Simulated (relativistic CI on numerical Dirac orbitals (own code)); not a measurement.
Forbidden lines of Fm94+

Computed by Dirac-Coulomb-Breit CI, orbitals from a KLI potential per configuration, QED by a radiative potential, unscaled Slater integrals (own radial code, finite nucleus).

CI space (outside the closed core 1s2): 2s2.2p2, 2s.2p3, 2p4, 2s2.2p.3s, 2s2.2p.3p, 2s2.2p.3d, 2p3.3s, 2p3.3p, 2p3.3d, 2s.2p2.3s, 2s.2p2.3p, 2s.2p2.3d, 2s2.2p.4s, 2s2.2p.4p, 2s2.2p.4d, 2s2.2p.4f. Levels of other configurations are missing.

```
λ vac (nm)             Lower                  Upper  Type   A (s⁻¹)        gf  Branching (%)
   0.04050  2s2.2p2 3P_0 [1]    2s2.2p.4f 3F_2 [88]    E2  3.74e+13  4.60e-03            3.1
   0.04081  2s2.2p2 3P_0 [1]    2s2.2p.4p 3D_2 [77]    E2  5.22e+12  6.51e-04            2.8
   0.04924  2s2.2p2 3P_1 [2]   2s.2p2.3d 3D_3 [132]    E2  4.78e+13  1.22e-02            3.4
   0.04928  2s2.2p2 1D_2 [3]   2s.2p2.3d 3F_4 [131]    E2  5.49e+13  1.80e-02            2.5
   0.04947  2s2.2p2 1D_2 [3]   2s.2p2.3d 1D_2 [126]    E2  9.57e+13  1.76e-02            2.0
   0.04949  2s2.2p2 3P_0 [1]    2s.2p2.3d 3D_2 [39]    E2  1.11e+14  2.03e-02            2.0
   0.04964  2s2.2p2 1D_2 [3]   2s.2p2.3d 5D_4 [119]    E2  3.42e+12  1.14e-03            2.8
   0.05009  2s2.2p2 1D_2 [3]   2s.2p2.3d 3G_3 [114]    E2  2.16e+13  5.68e-03            2.4
   0.05010  2s.2p3 3P°_2 [4]     2p3.3d 3F°_3 [140]    E2  3.79e+13  9.98e-03            6.1
   0.05012  2s.2p3 3P°_2 [4]     2p3.3d 3D°_2 [139]    E2  5.83e+13  1.10e-02            5.8
   0.05035  2s2.2p2 1D_2 [3]    2s.2p2.3d 3G_4 [99]    E2  7.45e+13  2.55e-02           22.4
   0.05036  2s2.2p2 3P_0 [1]    2s.2p2.3d 3D_2 [37]    E2  6.37e+13  1.21e-02            6.3
   0.05038  2s2.2p2 3P_1 [2]    2s2.2p.4f 3D_3 [98]    E2  7.17e+13  1.91e-02            6.1
   0.05038  2s.2p3 1P°_1 [5]     2p3.3d 3F°_3 [140]    E2  4.75e+13  1.27e-02            7.6
   0.05040  2s.2p3 1P°_1 [5]     2p3.3d 3D°_2 [139]    E2  2.77e+13  5.27e-03            2.7
   0.05041  2s2.2p2 1D_2 [3]    2s2.2p.4f 3G_4 [96]    E2  3.22e+13  1.10e-02            2.9
   0.05121  2s2.2p2 1D_2 [3]    2s2.2p.3p 1S_0 [72]    E2  1.24e+13  4.89e-04           13.3
   0.05127  2s2.2p2 3P_1 [2]    2s2.2p.3p 3P_2 [71]    E2  3.78e+12  7.46e-04            5.1
   0.05131  2s2.2p2 1D_2 [3]    2s2.2p.3p 3P_2 [71]    E2  8.10e+12  1.60e-03           10.8
   0.05136  2s.2p3 3P°_2 [4]  2s2.2p.3d 3F°_4 [102]    E2  1.37e+12  4.88e-04           21.8
   0.05138  2s2.2p2 3P_1 [2]    2s2.2p.3p 3D_3 [69]    E2  7.47e+12  2.07e-03           10.1
   0.05140  2s2.2p2 1D_2 [3]    2s2.2p.3p 1P_1 [70]    E2  1.08e+13  1.28e-03           14.3
   0.05141  2s2.2p2 1D_2 [3]    2s2.2p.3p 3D_3 [69]    E2  4.96e+12  1.38e-03            6.7
   0.05158  2s2.2p2 3P_0 [1]    2s2.2p.3p 3D_2 [28]    E2  9.68e+12  1.93e-03           16.6
   0.05166  2s.2p3 3P°_2 [4]   2s.2p2.3p 3F°_4 [85]    E2  9.40e+12  3.39e-03           17.4
   0.05174  2s.2p3 3P°_2 [4]   2s.2p2.3p 5D°_3 [81]    E2  2.70e+12  7.58e-04            2.1
   0.06708  2s2.2p2 3P_2 [6]  2s2.2p.3d 3F°_4 [102]    M2  9.46e+11  5.74e-04           15.0
   0.06731  2s.2p3 3D°_3 [9]   2s.2p2.3d 3G_5 [122]    M2  9.51e+11  7.11e-04           59.7
   0.06867  2s2.2p2 3P_2 [6]    2s2.2p.3p 1S_0 [72]    E2  1.88e+13  1.33e-03           20.2
   0.06902  2s2.2p2 3P_2 [6]    2s2.2p.3p 1P_1 [70]    E2  7.40e+12  1.58e-03            9.9
   0.06902  2s2.2p2 3P_2 [6]    2s2.2p.3p 3D_3 [69]    E2  7.39e+12  3.70e-03           10.0
   0.06905  2s2.2p2 3P_1 [2]    2s2.2p.3p 3P_1 [29]    E2  4.67e+12  1.00e-03            9.3
   0.06906  2s2.2p2 3P_1 [2]    2s2.2p.3p 3D_2 [28]    E2  2.80e+12  1.00e-03            4.8
   0.06911  2s2.2p2 1D_2 [3]    2s2.2p.3p 3P_1 [29]    E2  4.65e+12  1.00e-03            9.3
   0.06912  2s2.2p2 1D_2 [3]    2s2.2p.3p 3D_2 [28]    E2  6.48e+12  2.32e-03           11.1
   0.06922  2s.2p3 5S°_2 [8]   2s.2p2.3p 5D°_3 [81]    E2  6.03e+12  3.03e-03            4.7
   0.06923  2s2.2p2 1S_0 [7]    2s2.2p.3p 3P_2 [71]    E2  3.73e+12  1.34e-03            5.0
   0.06924  2s.2p3 3D°_3 [9]   2s.2p2.3p 3F°_4 [85]    E2  6.06e+12  3.92e-03           11.2
   0.07656  2s2.2p2 1D_2 [3]    2s2.2p.3p 3P_0 [23]    E2  1.68e+13  1.47e-03           45.9
   0.07662  2s2.2p2 3P_2 [6]    2s2.2p.3p 3P_1 [44]    E2  8.42e+12  2.22e-03           19.1
   0.07662  2s2.2p2 3P_2 [6]    2s2.2p.3p 3D_2 [43]    E2  1.17e+13  5.17e-03           29.0
   0.07693  2s2.2p2 3P_1 [2]    2s2.2p.3p 3D_1 [22]    E2  8.39e+12  2.23e-03           42.8
   0.07697  2s.2p3 3P°_2 [4]   2s.2p2.3p 3P°_0 [27]    E2  1.69e+13  1.50e-03           70.4
   0.07700  2s2.2p2 1D_2 [3]    2s2.2p.3p 3D_1 [22]    E2  8.39e+12  2.24e-03           42.9
   0.07710  2s2.2p2 1S_0 [7]    2s2.2p.3p 3D_2 [43]    E2  3.26e+12  1.45e-03            8.0
```

Terms are leading LS components. Brackets give the number of a level in order of energy, since labels repeat. The list gives strong lines, with weight on those to low levels, among the lowest 200 of 274 levels, so that lines to higher ones, which can be the strongest, are missing. Levels whose partners in the same complex of configurations lie outside the list can be far off, and so can their lines. Rates are taken at the computed energies, electric ones in the length gauge.

At this charge energies of transitions that change n are usually good to better than 1 %, and those within a shell (Δn = 0) to a few per cent.

LS names give the leading component of a level, which can be under half, so a name can repeat, a term be missing and a line seem to break the LS rules.

Time and hardware: the run behind this took 0.71 s of wall time on one thread (processor not recorded).
